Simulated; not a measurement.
Reactions of `O[SiH]1BN1`.

Calculated with an electronic-structure code (gas phase, PBE0-D4/def2-TZVP geometries, no zero-point term in ΔE). CBS: MP2 limit from def2 TZ/QZ plus the TZ coupled-cluster correction, frozen cores. This one scheme is used for every species, atoms too. DFT in def2-TZVPP. Open shells (•) are unrestricted, without spin–orbit coupling. Spin–orbit coupling would lower the free atoms: a little for B, O, Si. One conformer a species, not always the lowest.

| reaction | PBE0-D4 (kJ/mol) | MP2/CBS(def2) (kJ/mol) | B2PLYP (kJ/mol) | r2SCAN-D4 (kJ/mol) |
| --- | --- | --- | --- | --- |
| `O[SiH]1BN1` → B• + 4 H• + N• + O• + Si• | 2932 | 3007 | 2911 | 2948 |
| `O[SiH]1BN1` + NH₃ → `N[SiH]1BN1` + H₂O | 34 | 33 | 39 | 39 |
| `O[SiH]1BN1` + H₂S → `S[SiH]1BN1` + H₂O | 22 | 25 | 36 | 30 |
| `O[SiH]1BN1` + `NCBO` → `N[SiH]1BN1` + `OBCO` | 58 | 63 | 60 | 59 |
| `O[SiH]1BN1` → `OB1N[SiH2]1` | -8 | 4 | -3 | -4 |
| `O[SiH]1BN1` + H₂ → `B1N[SiH2]1` + H₂O | 72 | 83 | 78 | 82 |
| `O[SiH]1BN1` + `C[O][Al]([Cl])[Cl]` → `O[Si]1(Cl)BN1` + `C[O][AlH][Cl]` | 44 | 47 | 47 | 46 |
| `O[SiH]1BN1` + SiH₄ → `[SiH3][SiH]1BN1` + H₂O | 79 | 98 | 101 | 91 |

(1) Give the CCSD(T)/CBS values in the same order. (An estimate is asked.)

Largest T1 diagnostic: 0.015, for `[SiH3][SiH]1BN1`.

Answers

(1) The program gave: 2936, 34, 29, 61, 2, 76, 48, 92 kJ/mol.

Wall times of runs on species here (2 to 10 atoms): PBE0-D4/def2-TZVPP single point (16 runs), 0.05 to 6 s each; PBE0-D4/def2-TZVP vibrational analysis (15 runs), 0.15 s to 3.2 min each. They ran on 2 to 4 threads of various AMD EPYC and Arm Neoverse processors (where recorded). Some hosts were shared, and the program was a development build.
